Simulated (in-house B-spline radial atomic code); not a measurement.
Radial electron density of Rf II (Rf+), [Rn] 5f14 6d1 7s2. Level of theory: scalar-relativistic (X2C) TPSS, spin-polarised, spherical fractional occupations, Fermi nucleus of rms radius 5.95324 fm; calculated with a B-spline radial code for spherical atoms.

One-electron X2C: radii and densities carry no picture-change correction, so inner-shell <1/r> comes out high (for 1s by about 2 % at Z = 33, 5 % at 54, 10 % at 75, 30 % at 118) and <r> low.

Columns: r (bohr), 4πr²n(r) (electrons per bohr), bar.

```
0.000192    14.39 ###
0.000243    18.82 ####
0.000306    24.16 #####
0.000386    30.74 ######
0.000487    38.77 ########
0.000615    48.51 ##########
0.000776    60.08 ############
0.000979    73.62 ###############
 0.00124     89.4 ###################
 0.00156    106.4 ######################
 0.00197    124.6 ##########################
 0.00248    142.4 ##############################
 0.00313    158.6 #################################
 0.00395    170.4 ###################################
 0.00499    175.7 ####################################
 0.00629    172.8 ####################################
 0.00794    161.9 ##################################
    0.01    147.2 ###############################
  0.0126    136.1 ############################
   0.016    138.4 #############################
  0.0201    158.5 #################################
  0.0254    190.2 #######################################
   0.032    211.9 ############################################
  0.0404    205.3 ###########################################
   0.051    177.8 #####################################
  0.0644    166.5 ###################################
  0.0812    190.7 ########################################
   0.103    208.8 ###########################################
   0.129    177.4 #####################################
   0.163    138.2 #############################
   0.206    148.6 ###############################
    0.26    154.8 ################################
   0.328    106.8 ######################
   0.414    63.84 #############
   0.522    59.37 ############
   0.659    54.72 ###########
   0.831    38.51 ########
    1.05    24.55 #####
    1.32    14.94 ###
    1.67    7.569 ##
    2.11    3.421 #
    2.66    1.749 
    3.35   0.9549 
    4.23   0.3878 
    5.34  0.09846 
    6.74  0.01395 
     8.5 0.0009473 
    10.7 2.636e-05
```

On this grid the curve has 4 maxima, near 0.00499, 0.032, 0.103, 0.26 bohr.

The 7s up radial function P(r) = rR(r), positive near the nucleus:

```csv
r (bohr),P
0.000192,0.02296
0.000306,0.0297
0.000487,0.03749
0.000776,0.04635
0.00124,0.0558
0.00197,0.06423
0.00313,0.06866
0.00499,0.06356
0.00794,0.04126
0.0126,-0.003161
0.0201,-0.0595
0.032,-0.07989
0.051,-0.003192
0.0812,0.1073
0.129,0.01588
0.206,-0.1516
0.328,0.0972
0.522,0.1317
0.831,-0.3046
1.32,-0.04788
2.11,0.5752
3.35,0.5888
5.34,0.1939
8.5,0.01739
```

The run behind this took 0.38 s on one thread (processor not recorded).
